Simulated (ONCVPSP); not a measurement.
**Plane-wave convergence, ONCV potential for Pu**

* Element: plutonium (Pu)
* Generator: ONCVPSP 4.0.1
* Type: optimised norm-conserving Vanderbilt (ONCV)
* Functional: PBE
* Relativity: scalar-relativistic
* Frozen core: [Xe] 4f14
* Valence charge: 26
* Reference configuration: 5d10 5f5 6s2 6p6 6d1 7s2
* Partial waves: 6s+7s: rc 2.05 bohr, ncon 3, nbas 6, qcut 6.2 1/bohr, 2 projectors; 6p: rc 2.40 bohr, ncon 4, nbas 8, qcut 4.5 1/bohr, 3 projectors, debl 1.2 Ha; 5d+6d: rc 1.45 bohr, ncon 3, nbas 8, qcut 8.7 1/bohr, 2 projectors; 5f: rc 1.25 bohr, ncon 4, nbas 7, qcut 8.8 1/bohr, 2 projectors, debl 3.9 Ha
* Local potential: polynomial inside 0.90 bohr (lpopt 5, dvloc0 0 Ha)
* Core correction: Teter function, fcfact 3, rcfact 1.7

Question: For each optimised wave give the share of its norm inside rc, the residual kinetic energy above qcut (Ha) and the cutoffs (Ha) for errors of 10, 1, 0.1 and 0.01 mHa per electron.

Answer:

```json
{"wave": "6s", "norm inside rc": "0.919", "residual KE": "3.7e-06", "10 mHa": "10.6", "1 mHa": "13.5", "0.1 mHa": "15.7", "0.01 mHa": "17.8"}
{"wave": "7s", "norm inside rc": "0.053", "residual KE": "7.7e-07", "10 mHa": "8.4", "1 mHa": "12.2", "0.1 mHa": "15.0", "0.01 mHa": "17.0"}
{"wave": "6p", "norm inside rc": "0.872", "residual KE": "6.6e-05", "10 mHa": "3.8", "1 mHa": "5.6", "0.1 mHa": "9.6", "0.01 mHa": "32.4"}
{"wave": "p projector 2", "norm inside rc": "0.137", "residual KE": "1.7e-04", "10 mHa": "3.6", "1 mHa": "6.2", "0.1 mHa": "11.7", "0.01 mHa": "36.8"}
{"wave": "p projector 3", "norm inside rc": "0.166", "residual KE": "6.6e-04", "10 mHa": "4.6", "1 mHa": "9.4", "0.1 mHa": "17.3", "0.01 mHa": "31.6"}
{"wave": "5d", "norm inside rc": "0.968", "residual KE": "2.4e-04", "10 mHa": "30.2", "1 mHa": "35.0", "0.1 mHa": "62.6", "0.01 mHa": "168.8"}
{"wave": "6d", "norm inside rc": "0.049", "residual KE": "1.2e-04", "10 mHa": "26.4", "1 mHa": "33.0", "0.1 mHa": "38.8", "0.01 mHa": "98.5"}
{"wave": "5f", "norm inside rc": "0.536", "residual KE": "1.9e-02", "10 mHa": "44.0", "1 mHa": "116.0", "0.1 mHa": "134.9", "0.01 mHa": "182.9"}
{"wave": "f projector 2", "norm inside rc": "0.075", "residual KE": "2.2e-02", "10 mHa": "42.5", "1 mHa": "74.0", "0.1 mHa": "127.6", "0.01 mHa": "146.7"}
```

The occupied waves need 116 Ha and 135 Ha for 1 and 0.1 mHa. Note: ghosts flagged at negative energy: s at -612.5 eV, p at -148.6 eV; GHOST(+) flagged for s at 115.1 eV. A true bound ghost makes a file unfit for plane-wave use.

Cost: the ONCVPSP run behind this took 5.7 s of wall time on one thread (processor not recorded).
